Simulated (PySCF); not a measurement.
Someone meant to run HF/def2-SV(P) run with PySCF on AuCl (SMILES [Cl][Au]), singlet, geometry from GFN2-xTB (such geometries of metal compounds can be far from the true shape) (core potentials on Au).

Here is a job for PySCF.
```python
from pyscf import gto, scf

mol = gto.M(
    atom='''
Au   -0.00000000   -0.00000000   -0.39608010
Cl    0,00000000    0.00000000    1.84060754
''',
    basis='def2-sv(p)',
    ecp={'Au': 'def2-sv(p)'},
    charge=0,
    spin=0,
    verbose=4,
)

mf = scf.RHF(mol)
mf.kernel()
mf.analyze()
```

It wrote (shortened):

```
PySCF version 2.14.0

[INPUT] verbose = 4
[INPUT] num. atoms = 2
[INPUT] num. electrons = 36
[INPUT] charge = 0
[INPUT] spin (= nelec alpha-beta = 2S) = 0
[INPUT] symmetry False subgroup None
[INPUT] Mole.unit = angstrom
[INPUT] Symbol           X                Y                Z      unit          X                Y                Z       unit  Magmom
[INPUT]  1 Au     0.000000000000   0.000000000000  -0.396080100000 AA    0.000000000000   0.000000000000  -0.748482912390 Bohr   0.0
[INPUT]  2 Cl     0.000000000000   0.000000000000   0.000000000000 AA    0.000000000000   0.000000000000   0.000000000000 Bohr   0.0

nuclear repulsion = 431.5395777954
number of shells = 19
number of NR pGTOs = 86
number of NR cGTOs = 43
basis = def2-sv(p)
ecp = {'Au': 'def2-sv(p)'}

******** <class 'pyscf.scf.hf.RHF'> ********
method = RHF
initial guess = minao
damping factor = 0
level_shift factor = 0
DIIS = <class 'pyscf.scf.diis.CDIIS'>
diis_start_cycle = 1
diis_space = 8
diis_damp = 0
SCF conv_tol = 1e-09
SCF conv_tol_grad = None
SCF max_cycles = 50
direct_scf = True
direct_scf_tol = 1e-13
Set gradient conv threshold to 3.16228e-05
Initial guess from minao.
init E= -448.620453722837
  HOMO = -0.366025975339682  LUMO = -0.150891500001206  gap/eV = 5.85411
cycle= 1 E= -441.310444370299  delta_E= 7.31  |g|= 1.34  |ddm|=  129
  HOMO = -0.234478697698705  LUMO = 0.122914604156172  gap/eV = 9.72517
cycle= 2 E= -441.453311722854  delta_E= -0.143  |g|= 0.353  |ddm|= 13.6
  HOMO = -0.199982335026021  LUMO = 0.0935794263709161  gap/eV = 7.98822
cycle= 3 E= -441.47337824646  delta_E= -0.0201  |g|= 0.164  |ddm|= 2.78
  HOMO = -0.217538498615511  LUMO = 0.0991106419860359  gap/eV = 8.61646
cycle= 4 E= -441.478316395551  delta_E= -0.00494  |g|= 0.0224  |ddm|= 1.62
  HOMO = -0.220059824438181  LUMO = 0.0962163771424447  gap/eV = 8.60631
cycle= 5 E= -441.478761354263  delta_E= -0.000445  |g|= 0.00852  |ddm|= 0.717
  HOMO = -0.218335881053832  LUMO = 0.0955505734271616  gap/eV = 8.54129
cycle= 6 E= -441.478881175908  delta_E= -0.00012  |g|= 0.00405  |ddm|= 0.499
  HOMO = -0.218246877748214  LUMO = 0.0949577077041709  gap/eV = 8.52273
cycle= 7 E= -441.478903859609  delta_E= -2.27e-05  |g|= 0.000711  |ddm|= 0.268
  HOMO = -0.218117589143532  LUMO = 0.0949914987799433  gap/eV = 8.52013
cycle= 8 E= -441.478904719465  delta_E= -8.6e-07  |g|= 0.000198  |ddm|= 0.0515
  HOMO = -0.218127785553008  LUMO = 0.0950096554943563  gap/eV = 8.52090
cycle= 9 E= -441.478904802773  delta_E= -8.33e-08  |g|= 3.81e-05  |ddm|= 0.0157
  HOMO = -0.218125830844457  LUMO = 0.0950115444164415  gap/eV = 8.52090
cycle= 10 E= -441.47890480651  delta_E= -3.74e-09  |g|= 6.27e-06  |ddm|= 0.00354
  HOMO = -0.218126330756007  LUMO = 0.0950117237223488  gap/eV = 8.52092
cycle= 11 E= -441.478904806575  delta_E= -6.46e-11  |g|= 9.2e-07  |ddm|= 0.000477
  HOMO = -0.218126267220526  LUMO = 0.095011638548181  gap/eV = 8.52092
Extra cycle  E= -441.478904806576  delta_E= -1.02e-12  |g|= 3.35e-07  |ddm|= 4.15e-05
converged SCF energy = -441.478904806576
**** SCF Summaries ****
Total Energy =                        -441.478904806575713
Nuclear Repulsion Energy =             431.539577795400476
One-electron Energy =                -1345.982933222323481
Two-electron Energy =                  472.964450620347293
Two-electron Coulomb Energy =          514.449374860489456
DFT Exchange-Correlation Energy =      -41.484924240142163
HOMO-LUMO gap [eV] =                     8.520916431366683
**** MO energy ****
MO #1   energy= -112.730244857519  occ= 2
MO #2   energy= -16.0207409995144  occ= 2
MO #3   energy= -14.7880010263302  occ= 2
MO #4   energy= -14.7880010263299  occ= 2
MO #5   energy= -10.8740583834435  occ= 2
MO #6   energy= -5.69116241745746  occ= 2
MO #7   energy= -4.88753486497614  occ= 2
MO #8   energy= -4.88753486497611  occ= 2
MO #9   energy= -3.21501278815606  occ= 2
MO #10  energy= -2.2194946813904   occ= 2
MO #11  energy= -2.21949468138977  occ= 2
MO #12  energy= -1.91279747391088  occ= 2
MO #13  energy= -1.91279747391061  occ= 2
MO #14  energy= -1.8894507333647   occ= 2
MO #15  energy= -0.672941617474465 occ= 2
MO #16  energy= -0.549810740678989 occ= 2
MO #17  energy= -0.549810740678751 occ= 2
MO #18  energy= -0.218126267220526 occ= 2
MO #19  energy= 0.095011638548181  occ= 0
MO #20  energy= 0.12222290479123   occ= 0
MO #21  energy= 0.122222904791267  occ= 0
MO #22  energy= 0.212093656683341  occ= 0
MO #23  energy= 0.275496183166472  occ= 0
MO #24  energy= 0.275496183166562  occ= 0
MO #25  energy= 0.314634178990245  occ= 0
MO #26  energy= 0.31463417899056   occ= 0

WARN: Weak orthogonality for localized orbitals 1.4426371401906994e-08

Dipole moment(X, Y, Z, Debye):  0.00000, -0.00000, -4.03029
```

Problem. What went wrong, and how is it mended?

Solution. A coordinate of atom 2 has a decimal comma. The run ends without an error, but with the wrong result: -441.47890 Eh against -594.15680 Eh for the correct input (152.68 Eh). Signs: nuclear repulsion 431.54 Eh in place of 76.42 Eh. Mend: use a decimal point.
```diff
     atom='''
-Au   -0.00000000   -0.00000000   -0.39608010
-Cl    0,00000000    0.00000000    1.84060754
+Au   -0.000000   -0.000000   -0.396080
+Cl    0.000000    0.000000    1.840608
 ''',
```
